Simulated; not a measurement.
N V, configuration [He] 2s1.

Calculated with a radial shooting solver on a logarithmic mesh with Libxc functionals: scalar-relativistic Kohn-Sham, PBE, spin-polarised, spherical densities, finite nucleus; open shells are filled with parallel spins first; Fermi nuclear charge, rms radius 2.5582 fm.

Energy parts (eV):
part                     energy
total                 -1315.723
kinetic                1315.786
electron-nucleus      -2806.555
Hartree                 302.001
exchange-correlation   -126.954

Orbitals (lengths in bohr, moments of r in powers of bohr):
orbital  occ.  eigenvalue (eV)    <r^4>
1s up       1        -480.3265  0.01292
1s down     1        -478.9325  0.01282
2s up       1         -89.6008    2.756
2p up       0         -79.3655    2.351
3d up       0         -29.8235    46.57

The highest occupied level is 2s up at -89.601 eV. Summed over all electrons, <r^2> = 1.422 bohr^2, which gives a Langevin (diamagnetic) susceptibility term of -1.13 x 10^-6 cm^3/mol. For comparison, the ionisation energy in NIST's Atomic Spectra Database is 97.890 eV (measured). In exact Kohn-Sham theory the highest level is minus the ionisation energy, but local and semilocal functionals leave it too shallow, through self-interaction and a potential that decays too fast; potentials with the right tail come closer. The density falls to 0.001 e/bohr^3 at r = 2.14 bohr.

Timing: the run behind this took 0.05 s of wall time on one thread (processor not recorded).
